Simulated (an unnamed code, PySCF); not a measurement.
This unnamed-code input computes a CAM-B3LYP/def2-TZVPD energy:

Unnamed-code input:
```yaml
crystal:
  periodic: [false, false, false]
  atoms:
    - {symbol: Sb, position_ang: [0.07980027, 0.06386829, 0.02720555]}
    - {symbol: F, position_ang: [-1.36203063, -1.09010362, -0.46434421]}
    - {symbol: F, position_ang: [-0.74203676, 1.85000802, 0.17766240]}
    - {symbol: F, position_ang: [1.65186583, -1.12182472, 0.13251701]}
basis:
  gaussian:
    orbitals: def2-TZVPD
hamiltonian:
  xc: {name: CAM-B3LYP}
magnetization: {spin_polarized: true, initial_magnetization: 2}
output: {forces: true}
```

Q: Write the same calculation for PySCF and say what it gives.

A: 
```python
from pyscf import gto, scf, dft

mol = gto.M(
    atom='''
    Sb    0.07980027    0.06386829    0.02720555
    F    -1.36203063   -1.09010362   -0.46434421
    F    -0.74203676    1.85000802    0.17766240
    F     1.65186583   -1.12182472    0.13251701
    ''',
    basis='def2-tzvpd',
    ecp='def2-tzvp',
    charge=0,
    spin=2,
    verbose=4,
)

mf = dft.UKS(mol, xc='camb3lyp').density_fit(auxbasis='def2-universal-jkfit')
mf.grids.level = 3
mf.conv_tol = 1e-9
mf.max_cycle = 100
mf.max_memory = 1500
mf.kernel()
if not mf.converged:
    mf = mf.newton()
    mf.kernel(mf.make_rdm1())
for _ in range(2):
    mo, _, stable, _ = mf.stability(return_status=True)
    if stable:
        break
    mf.kernel(mf.make_rdm1(mo, mf.mo_occ))
mf.analyze()
```
It gives -539.82154 Eh, and the unnamed code -539.82150 Eh, a difference of 0.04 mEh, from the treatment of integrals and grids.
